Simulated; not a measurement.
# What each rung costs, and what it gives

Saddle point of C₂H₈BNS, closed shell (C₂H₈BNS ([CH3][NH][B]([CH3])[SH]) → C₂H₆BN ([CH3][B][N][CH3]) + H₂S; bonds formed: S2–H5; bonds broken: B1–S2, N3–H5), PBE0-D4/def2-TZVP structure:

B1  (0.062, 0.230, -0.398)
S2  (1.805, 0.318, -1.723)
N3  (0.418, -0.836, 0.300)
C4  (-0.313, -1.465, 1.364)
H5  (1.817, -0.688, -0.733)
C6  (-0.994, 1.344, -0.660)
H7  (2.517, 1.190, -0.987)
H8  (0.280, -1.467, 2.286)
H9  (-0.515, -2.514, 1.121)
H10  (-1.276, -0.986, 1.591)
H11  (-0.583, 2.345, -0.499)
H12  (-1.376, 1.311, -1.683)
H13  (-1.842, 1.218, 0.021)
(Å)

Barriers are electronic and count from the start structure reached by relaxing down the imaginary mode.

Program: an electronic-structure code. Basis: as named in each row. Cores are frozen in the correlated methods. B3LYP uses VWN-RPA correlation. Extrapolation: Hartree–Fock as exp(−7.88 √X), correlation as X^−2.97.

Times are rough, for one single point on 8 threads of a shared host (Oxide Virtual Turin-like).

The estimate by CCSD(T) at an estimated basis limit (MP2 extrapolated from triple and quadruple zeta, plus CCSD(T) − MP2 in triple zeta) is 64.24 kcal/mol.

```tsv
method	basis	time (s)	barrier (kcal/mol)	method less estimate
HF	STO-3G	under 1	93.82	29.59
PBE-D4	STO-3G	under 1	64.97	0.74
SPW92	def2-SVP	under 1	57.53	-6.71
PBE-D4	def2-SVP	1	57.36	-6.87
B3LYP-D4	6-31G	1	70.31	6.07
PBE0-D4	def2-SVP	1	63.24	-1.00
SPW92	def2-TZVPP	2	57.78	-6.45
BLYP-D4	def2-TZVPP	2	57.25	-6.98
PBE-D4	def2-TZVPP	3	57.51	-6.72
BHLYP-D4	def2-TZVPP	3	68.17	3.94
wB97M-V	def2-SVP	3	63.58	-0.66
B3LYP-D4	def2-TZVPP	3	62.00	-2.23
PBE0-D4	def2-TZVPP	3	63.13	-1.11
CAM-B3LYP-D4	def2-TZVPP	3	64.86	0.62
r2SCAN-D4	def2-TZVPP	3	61.50	-2.74
r2SCAN0-D4	def2-TZVPP	4	65.30	1.07
CCSD(T)	def2-SVP	5	63.89	-0.35
PBE-QIDH	def2-TZVPP	5	65.83	1.59
RPA on PBE	def2-TZVPP	5	62.66	-1.58
B97M-V	def2-TZVPP	6	63.93	-0.30
wB97X-V	def2-TZVPP	6	65.92	1.69
wB97M-V	def2-TZVPP	6	63.94	-0.30
B2PLYP	def2-TZVPP	6	62.74	-1.50
MP2	def2-QZVPP	17	63.45	-0.79
CCSD(T)	def2-TZVPP	99	64.03	-0.21
```

All methods are single points on the PBE0-D4 structures.

T1 diagnostic: at most 0.014.

Labels in which every atom is bracketed show which atoms are joined, not bond orders.
